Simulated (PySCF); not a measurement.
Species: C5H8N2O2Si.
Numbering: `[CH3:1][O:2][C:3](=[O:4])[c:5]1[cH:6][n:7][cH:8][n:9]1[SiH3:10]`

Cartesian coordinates in Å at the GFN2-xTB level; atoms count from 1:
```
atom  x, y, z in Å
C1     3.1143    0.7291    0.1836
O2     2.0925   -0.2532    0.0686
C3     0.8450    0.2053    0.0503
O4     0.5610    1.3941    0.1262
C5    -0.1831   -0.7885   -0.0663
C6    -0.2435   -2.1636   -0.1707
N7    -1.5333   -2.5453   -0.2528
C8    -2.2337   -1.4359   -0.2001
N9    -1.4788   -0.3329   -0.0871
Si10  -1.9053    1.3851    0.0216
H11    3.0742    1.4203   -0.6606
H12    2.9952    1.2951    1.1097
H13    4.0549    0.1853    0.1869
H14    0.5584   -2.8738   -0.1896
H15   -3.3036   -1.4018   -0.2427
H16   -1.4719    2.0647   -1.1879
H17   -1.5786    1.8776    1.3493
H18   -3.3724    1.2449   -0.0500
```

NICS is the negative of the GIAO shielding at a point without a nucleus: at the ring centre (0) and 1 Å above and below it (1); zz is the component along the ring normal. Level: GIAO PBE0/pcSseg-1 (PySCF, non-relativistic, gas phase) on the GFN2-xTB geometry, one conformer.

Ring bond lengths (Å), with Mayer bond orders in brackets: C5–C6 1.380 (1.41), C6–N7 1.348 (1.39), N7–C8 1.313 (1.56), C8–N9 1.341 (1.25), N9–C5 1.374 (1.05).

Problem. What do the NICS probes read (ppm)?

Solution. 
```
          ring                                                 type  NICS(0)  NICS(1), two faces  NICS(1)zz, two faces  rms pucker (Å)  centre to ring atoms, mean (Å)
C5–C6–N7–C8–N9  5-membered ring with 2 N; formal bonds all aromatic    -11.1       -11.2 / -11.2         -28.8 / -28.8            0.00                            1.15
```

Problem. What do they say, and how far can they be read as aromaticity?

Solution. 
- C5–C6–N7–C8–N9: mean NICS(1)zz -28.8 ppm, shielded, aromatic by this magnetic criterion (flat ring, no four-coordinate atom).

Problem. And the bond-length index? HOMA = 1 − mean of α(R − Ropt)² over the ring bonds, with Krygowski's 1993 parameters (CC: Ropt 1.388 Å, α 257.7 Å⁻²; CN: Ropt 1.334 Å, α 93.52 Å⁻²).

Solution. 
- C5–C6–N7–C8–N9: HOMA 0.96; the largest term is that of N9–C5, α(R − Ropt)² = 0.15. The geometric and the magnetic index point the same way.

Problem. What is the mean of the two in-plane components of NICS at the first NICS(1) probe listed for ring C5–C6–N7–C8–N9, 1 Å off the ring?

Solution. The isotropic value is a third of the trace: (3 × -11.2 − (-28.8))/2 = -2.4 ppm.

Problem. List the ring angles and the Hirshfeld charges of the ring atoms.

Solution. 
- C5–C6–N7–C8–N9: C5 106.7° (-0.016 e), C6 109.2° (-0.012 e), N7 105.6° (-0.203 e), C8 113.5° (+0.061 e), N9 105.0° (-0.093 e); sum 540.0° against 540° for a flat convex ring.

Problem. How shielded are the nuclei of the rings and their hydrogens (means over atoms taken as equivalent)?

Solution. 
| atoms | environment | σ isotropic (ppm) | principal values of the symmetric part, first atom (ppm) |
| --- | --- | --- | --- |
| C5 | substituted aromatic carbon | 56.0 | -3.5, 53.7, 117.8 |
| C6 | aromatic CH next to a ring nitrogen | 42.9 | -32.5, 27.9, 133.2 |
| N7 | pyridine-type nitrogen | -50.7 | -272.7, -110.6, 231.2 |
| C8 | aromatic CH next to a ring nitrogen | 37.0 | -34.0, 37.5, 107.6 |
| N9 | pyrrole-type nitrogen | 71.9 | -30.9, 58.1, 188.5 |
| H14 | aromatic hydrogen | 23.70 | 20.5, 23.5, 27.1 |
| H15 | aromatic hydrogen | 24.11 | 19.9, 24.8, 27.6 |

Time and hardware: the PBE0/pcSseg-1 NMR shielding run behind this (18 atoms in its input) took 44 s of wall time on one thread of Arm Neoverse V2, with a peak memory of 0.96 GiB. The host was shared with other jobs.
